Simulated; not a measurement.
Polarisability of neutral uranium, [Rn] 5f3 6d1 7s2, at imaginary frequency. All-electron calculation, scalar-relativistic Kohn-Sham, exchange-only LDA, spin-polarised, spherical densities, finite nucleus; open shells are filled with parallel spins first (spin-orbit coupling, left out, can overturn this in heavy ions); Fermi nuclear charge, rms radius 5.8571 fm. Program: a radial shooting solver on a logarithmic mesh with Libxc functionals. Response by self-consistent Sternheimer equations with the Hartree and adiabatic exchange-only LDA kernel, the relativistic mass of each level held fixed and spin-orbit coupling left out.

w (hartree)  alpha1(iw) (bohr^3)
0.00266                    164.2
0.0143                     161.4
0.0360                     148.8
0.0697                     122.9
0.118                      89.62
0.186                      59.21
0.280                      37.36
0.413                      23.46
0.605                      14.86
0.892                      9.330
1.35                       5.575
2.12                       3.036
3.59                       1.432
6.94                      0.5218
17.5                      0.1157

Static values: alpha1 = 164.3 bohr^3 (24.35 angstrom^3; uncoupled 349.4). Recommended static value: 129 bohr^3 (Schwerdtfeger and Nagle, 2023 table).

The calculation behind this took 2.2 s on one thread (processor not recorded).
